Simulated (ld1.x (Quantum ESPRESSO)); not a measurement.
## francium: PAW pseudisation with PBEsol, scalar-relativistic reference atom.

Fr, PAW, made with ld1.x (Quantum ESPRESSO) 7.5 (PBEsol, scalar-relativistic). Core [Xe] 4f14 5d10, reference 6s2 6p6 6d0 7s0 7p0 (charge +1). Waves: 6s (bound): rcut 3.72, rcutus 4.40 bohr; 7s (bound, empty): rcut 3.72, rcutus 4.40 bohr; 6p (bound): rcut 4.72, rcutus 5.32 bohr; 7p (bound, empty): rcut 4.72, rcutus 5.32 bohr; 6d (bound, empty): rcut 5.46, rcutus 5.86 bohr; 6d channel at 1.75 Ry: rcut 5.46, rcutus 5.86 bohr. Local part: all-electron potential smoothed inside 3.86 bohr (lloc = -1). Core correction: Bessel-smoothed model core inside 2.05 bohr. Augmentation charge: PSQ, inside the norm-conserving radii.

Poles of the logarithmic derivatives, all-electron (AE) and pseudo (PS). s: poles at -0.3, 1.0, 3.1 (AE) and -0.3, 1.2, 3.9 (PS) Ry. p: poles at 0.1, 1.6, 3.8 (AE) and 0.1, 2.3 (PS) Ry. d: poles at -0.2, 0.8, 2.5, 4.9 (AE) and -0.2, 1.0, 2.5, 3.9 (PS) Ry. Test radius 6.38 bohr.

- Configuration tests: test run stopped at test 1 of 7 (negative rho)
- Lowest eigenvalue of the overlap operator: -0.15 (p channel); it is negative, so in a basis up to 400 Ry S is not positive definite and the file is unfit for use
- Density cutoff estimated by the generator: 26 Ry

The ghost test of this file was not conclusive. Its overlap operator is not positive definite in a basis up to 400 Ry (lowest eigenvalue p -0.15), so the file is unfit for use: the generalised eigenproblem breaks down once the basis is large enough, and its test numbers describe a broken file.

The run behind this took 2.7 s (wall time) on one thread (processor not recorded).
